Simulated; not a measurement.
Db2+, 103 electrons, occupied as [Rn] 5f14 6d1 7s2 (not the ground configuration). All-electron calculation, scalar-relativistic Kohn-Sham, r2SCAN, spin-unpolarised, spherical densities, finite nucleus; meta-GGA in the generalised Kohn-Sham scheme; Fermi nuclear charge, rms radius 5.96 fm (estimated from 0.836 A^(1/3) + 0.57 fm). Program: a radial shooting solver on a logarithmic mesh with Libxc functionals.

Normalised radial functions P(r) = r R(r), r in bohr:

```
   r/bohr * 6p (the largest magnitude, 0.995, reaches the edge; | marks zero)
0.0004781                             *
0.0005565                             *
0.0006531                             *
0.0007603                             *
0.0008922                             *
 0.001039                             *
 0.001219                             *
 0.001419                             *
 0.001665                             *
 0.001939                             *
 0.002257                             *
 0.002648                             *
 0.003083                             |*
 0.003618                             |*
 0.004212                             |*
 0.004943                             |*
 0.005754                             |*
 0.006753                             | *
 0.007861                             | *
 0.009152                             |  *
  0.01074                             |  *
   0.0125                             |   *
  0.01467                             |   *
  0.01708                             |    *
  0.02004                             |    *
  0.02334                             |    *
  0.02738                             |    *
  0.03188                             |    *
  0.03711                             |   *
  0.04355                             | *
   0.0507                             *
   0.0595                          *  |
  0.06927                        *    |
  0.08129                      *      |
  0.09463                      *      |
    0.111                       *     |
   0.1293                           * |
   0.1505                             | *
   0.1766                             |      *
   0.2056                             |         *
   0.2413                             |        *
   0.2809                             |    *
   0.3296                           * |
   0.3837                    *        |
   0.4503               *             |
   0.5243               *             |
   0.6103                     *       |
   0.7162                             | *
   0.8338                             |            *
   0.9785                             |                     *
    1.139                             |                          *
    1.337                             |                          *
    1.556                             |                       *
    1.826                             |                 *
    2.126                             |           *
    2.475                             |       *
    2.904                             |   *
    3.381                             | *
    3.968                             |*
    4.619                             *
    5.421                             *
    6.311                             *
    7.405                             *
    8.621                             *
```

6p: eigenvalue -57.112 eV, 4 radial nodes at r = 0.0497, 0.141, 0.317, 0.696 bohr, <r> = 1.40 bohr, 90 % of the charge inside 2.01 bohr.

The calculation behind this needed 0.13 s on one thread (processor not recorded).
